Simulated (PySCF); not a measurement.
**Trend along the halogens: MH molecules**

MP2 with double-zeta basis sets in PySCF, for the lowest determinant that a PBE0 search found; no spin–orbit coupling. De refers to high-spin ground-configuration atoms.

```csv
M,basis,"reference, frozen orbitals",state (unpaired electrons),Re (Å),ωe (cm⁻¹),De (eV)
F,def2-SVPD,"RHF, 1",singlet (closed shell),0.923,4118,6.07
Cl,aug-cc-pVDZ/aug-cc-pV(D+d)Z,"RHF, 5",singlet (closed shell),1.283,3036,4.41
Br,aug-cc-pVDZ/aug-cc-pVDZ-PP,"RHF, 4",singlet (closed shell),1.420,2719,3.81
I,x2c-SVPall,"RHF, 18",singlet (closed shell),1.602,2406,3.11
At,def2-SVP,"RHF, 4",singlet (closed shell),1.693,2214,2.75
```

The shortest bond is that of HF (0.923 Å), the longest that of HAt (1.693 Å). HF is bound most strongly (6.07 eV) and HAt least (2.75 eV).

The rows differ in basis set, which adds steps of its own.

Down a group the atoms grow and get heavier, so bonds lengthen and wavenumbers fall; this series shows no clear exception.

Correlated steps freeze the inner cores (1 to 18 orbitals); shallow outer-core shells are correlated. Correlated levels converge slowly with the basis: in double zeta they bind strong bonds too weakly, by up to about 1 eV, and carry superposition errors of some tenths. Spin–orbit coupling is left out, which matters for elements this heavy, above all for dissociation energies. Where the molecule has an RHF reference, its open-shell atoms are computed with UHF.
